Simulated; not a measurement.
Starting geometry of a relaxation: [H7OSi2]+ (intended: SMILES [SiH3][OH+][SiH3]), reference geometry (rough xTB geometry).

```xyz
10

Si     1.5727    -0.3137     0.4448
O      0.0506    -0.1623    -0.5119
Si    -1.6011     0.4610    -0.1127
H      2.5154    -0.4261    -0.6585
H      1.5331     0.9461     1.1645
H      1.3247    -1.5212     1.2146
H      0.0863    -0.6331    -1.3532
H     -2.1736    -0.6571     0.6202
H     -2.0635     0.6728    -1.4734
H     -1.2443     1.6334     0.6655
```
Charge +1, spin multiplicity 1.

Method: PBE0/def2-TZVP, restricted as run.

After 38 energy evaluations the energy has fallen by 0.081 eV and the intended bonds are there. The end point (Cs): minimum.

Final geometry:
```xyz
10

Si     1.4956    -0.4109     0.4699
O      0.0285    -0.2956    -0.5457
Si    -1.4998     0.5655    -0.1754
H      2.5510     0.2029    -0.3513
H      1.0515     0.3835     1.6278
H      1.6515    -1.8534     0.7145
H      0.0508    -0.7490    -1.4007
H     -1.9715    -0.0865     1.0563
H     -2.2834     0.2794    -1.3880
H     -1.0740     1.9638    -0.0074
```

Bonds are judged by distance (1.2 times the sum of covalent radii, 1.32 for bridging hydrogen, 1.5 where pieces are held stiffly; atoms across a flat four-ring of two O, N, S or halogen bridges, and doubly bridged s-block atoms, are not joined).
